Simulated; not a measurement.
C2H6SSi can be A, `CC1[SiH2]S1`, or B, `C1CS[SiH2]1`.

Program: an electronic-structure code. Geometries: PBE0-D4/def2-TZVP. ΔE: electronic, gas phase. CCSD(T)/CBS adds triple-zeta CCSD(T) − MP2 to the extrapolated MP2 energy (def2 sets, frozen cores). DFT in def2-TZVPP. B3LYP here is the variant with VWN-RPA as its local correlation; programs differ in this.

**Question.** Which is lower in electronic energy at CCSD(T)/CBS, and by how much? (An estimate is asked.)

**Answer.** Computed: B, by 7.3 kcal/mol.

**Question.** Give E(B) − E(A) in kcal/mol with MP2/def2-TZVPP, PBE-D4, B3LYP-D4, B2PLYP, LDA (SPW92), BLYP-D4, PBE0-D4. (Best estimate.)

**Answer.** The calculation gave: MP2/def2-TZVPP -6.8, PBE-D4 -6.2, B3LYP-D4 -6.9, B2PLYP -6.8, LDA (SPW92) -6.6, BLYP-D4 -5.9, PBE0-D4 -7.6. None reverses the order clearly.

**Question.** Does the order hold for the free energy at 298.15 K (harmonic terms from PBE0-D4)? (An estimate is asked.)

**Answer.** Computed: Yes: G(B) − G(A) = -7.0 kcal/mol.

Largest T1 diagnostic: 0.012.

At CCSD(T), def2-SVP lies +1.1 kcal/mol from the extrapolated value and def2-TZVPP −0.1 kcal/mol. From r2SCAN to r2SCAN0 (25 % exact exchange), in def2-TZVPP and without D4, E(B) − E(A) moves by −1.1 kcal/mol.

Wall times of runs on species here (10 atoms): BLYP-D4/def2-TZVPP single point (2 runs), 3.1 to 3.3 s each; PBE0-D4/def2-TZVP vibrational analysis (2 runs), 3.2 to 3.6 min each. They ran on 2 threads of Arm Neoverse V1. The hosts were shared, so the times are rough. The program was a development build.
